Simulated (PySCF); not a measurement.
**Ionisation energy of Ds⁸⁹⁺ by level of theory**

Ds⁸⁹⁺ [Ar] 3d3 (4F) → Ds⁹⁰⁺ [Ar] 3d2 (3F), as a difference of total energies. All numbers are calculated (PySCF 2.14, the spin-free X2C one-electron Hamiltonian (Gaussian nucleus), in an even-tempered Gaussian basis (16 s from 36 bohr⁻², ratio 2.5; 13 p from 46 bohr⁻², ratio 2.5; 7 d from 46 bohr⁻², ratio 2.5; 4 f from 170 bohr⁻², ratio 2.7; 3 g from 250 bohr⁻², ratio 2.7)). Correlated levels: outer shells: [Ne] frozen; virtual orbitals above 40 to 60 times the deepest correlated orbital energy dropped. The calculations carry no spin-orbit coupling.

```json
{"method": "UHF", "ionisation energy (eV)": "13484.7"}
{"method": "LDA", "ionisation energy (eV)": "13480.2"}
{"method": "PBE", "ionisation energy (eV)": "13481.5"}
{"method": "PBE0", "ionisation energy (eV)": "13482.7"}
{"method": "r2SCAN", "ionisation energy (eV)": "13485.8"}
{"method": "B97-3", "ionisation energy (eV)": "13482.8"}
{"method": "TPSSh", "ionisation energy (eV)": "13479.2"}
{"method": "MP2 (outer shells)", "ionisation energy (eV)": "13484.9"}
{"method": "SCS-MP2 (outer shells)", "ionisation energy (eV)": "13484.6"}
```

Spin-orbit coupling is strong in these open shells (close to jj coupling). The scalar numbers leave it out and a first-order estimate fails, so it can dominate the gap to the real levels.

Breit and QED terms and the two-electron picture change are absent.

For comparison: 13700 ± 300 eV (theoretical estimate listed by NIST; NIST Atomic Spectra Database, ionization energies).
